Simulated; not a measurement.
A made-up structure of C$_{2}$HOSi, doublet:

```json
{"atom": "C1", "x (Å)": "1.4389", "y (Å)": "-1.0935", "z (Å)": "0.7066"}
{"atom": "Si2", "x (Å)": "-1.5966", "y (Å)": "-0.5495", "z (Å)": "-0.7483"}
{"atom": "C3", "x (Å)": "0.6527", "y (Å)": "-0.3444", "z (Å)": "0.3174"}
{"atom": "O4", "x (Å)": "-0.2829", "y (Å)": "0.4714", "z (Å)": "-0.1442"}
{"atom": "H5", "x (Å)": "-0.1805", "y (Å)": "1.4355", "z (Å)": "-0.1148"}
```

It is relaxed with PBE-D4/def2-SVP and then PBE0-D4/def2-TZVP. Atoms count as bonded within 1.22 times the sum of their covalent radii (H–H: 0.88 Å). The end point is not checked to be a true minimum.

**Question.** Does its bonding change? (Judge from chemistry; the calculation decides.)

**Answer.** Computed: Yes. Formed: C1–Si2, Si2–C3; broken: Si2–O4.

Where it ends: The first stage lowers the energy by 4.70 eV in 18 steps. It ends as C₂HOSi ([OH][C]1[C][Si]1):
```xyz
5
angstrom
C 0.5261 -1.0390 0.6414
Si -0.7380 -1.8157 -0.4082
C -0.0727 -0.0939 -0.0578
O -0.1664 1.1883 -0.3417
H 0.4826 1.6799 0.1829
```

Labels in which every atom is bracketed show which atoms are joined, not bond orders.

For scale, one of the runs: PBE0-D4/def2-TZVP relaxation, 136 basis functions, launched by `dft run in.yaml --threads 2 --pin off --events-out ev --progress --plain --max-ram 4352MiB`. Hardware: 2 CPU threads of an Intel Xeon 6975P-C, shared host. Wall time about 24 s.
